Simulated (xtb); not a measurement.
H3BN (SMILES B=[NH2+]), charge +1, singlet, at a GFN2-xTB geometry. Base run: GFN2-xTB (xtb 6.7.1).

Geometry (Å):
```xyz
5

B      0.7219    -0.0727     0.2860
N     -0.4757     0.0479    -0.1885
H      1.7865    -0.1800     0.7078
H     -0.9541     0.9316    -0.3978
H     -1.1117    -0.7235    -0.4208
```
Charge +1, spin multiplicity 1.
All else is at xtb's defaults.
Base energy -5.20645 Eh.

The base run was repeated with changes; each row names its change, and settings that it needs were set with it.

```tsv
change	ΔE vs base (kcal/mol)	SCF cycles
base	0.000	11
charge = 2; multiplicity = 2	569.8	21
charge = 2; multiplicity = 4	702.5	12
charge = 0; multiplicity = 2	-232.7	10
charge = 1; multiplicity = 3	128.3	18
charge = 1; multiplicity = 5	316.5	11
charge = 3; multiplicity = 1	1346.0	45
```

All states are at the same geometry, so the differences are vertical. In GFN-xTB differences between charges lack an empirical shift and aren't ionisation energies, and spin states lack spin polarisation.
